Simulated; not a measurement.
Born–Oppenheimer molecular dynamics of C2H5GaOS (10 atoms, charge 0, multiplicity 1). It starts at the highest image of a converged band. Of that band: A vibrational analysis at the climbing image gives 2 clearly imaginary modes (1700i, 70i cm⁻¹): a point of higher order, so a lower path passes nearby.

All numbers below come from RKS PBE-D4/def2-SVP.

```yaml
ensemble: NVE (velocity Verlet)
time_step: 0.5 fs
steps_asked: 200
starting_velocities_drawn_for: 300 K
seed: 12398
```

First frame:

```xyz
10
Properties=species:S:1:pos:R:3
O 0.232 0.565 1.089
C 0.445 -0.756 1.075
C 0.182 -1.458 -0.188
S -0.416 -0.506 -1.639
Ga -0.481 1.617 -0.722
H 0.602 0.131 2.079
H 1.130 -1.998 -0.427
H -0.530 -2.279 0.072
H -1.906 2.130 -0.274
H 0.743 2.555 -1.065
```

Problem. How far do the bonds stretch over the last three quarters of this one trajectory? (Pairs bonded in most of those frames.)

Solution. 
```
   bond  mean (Å)  spread (Å)  shortest  longest
  O1–C2     1.351       0.040      1.27     1.44
 O1–Ga5     2.304       0.063      2.19     2.40
  O1–H6     0.996       0.018      0.95     1.04
  C2–C3     1.497       0.068      1.37     1.60
  C3–S4     1.874       0.052      1.79     1.98
  C3–H7     1.126       0.008      1.11     1.14
  C3–H8     1.115       0.008      1.10     1.14
 S4–Ga5     2.277       0.012      2.26     2.30
 Ga5–H9     1.593       0.068      1.49     1.69
Ga5–H10     1.585       0.012      1.56     1.61
```

Mean temperature of the second half: 581 K. The conserved energy stayed within 0.18 meV per atom of its start (net change 0.029 meV per atom), so the integration is sound. The kinetic energy rose, since the run started high on the potential surface and went downhill. A run of 0.1 ps of so small a system gives no equilibrium averages. The orbitals stay closed-shell, which can raise the energy where a bond breaks towards radicals; this wasn't checked here.

The run took 3.7 min on 2 threads of Intel(R) Xeon(R) 6975P-C (Granite Rapids) (shared host), peak memory 0.2 GiB.
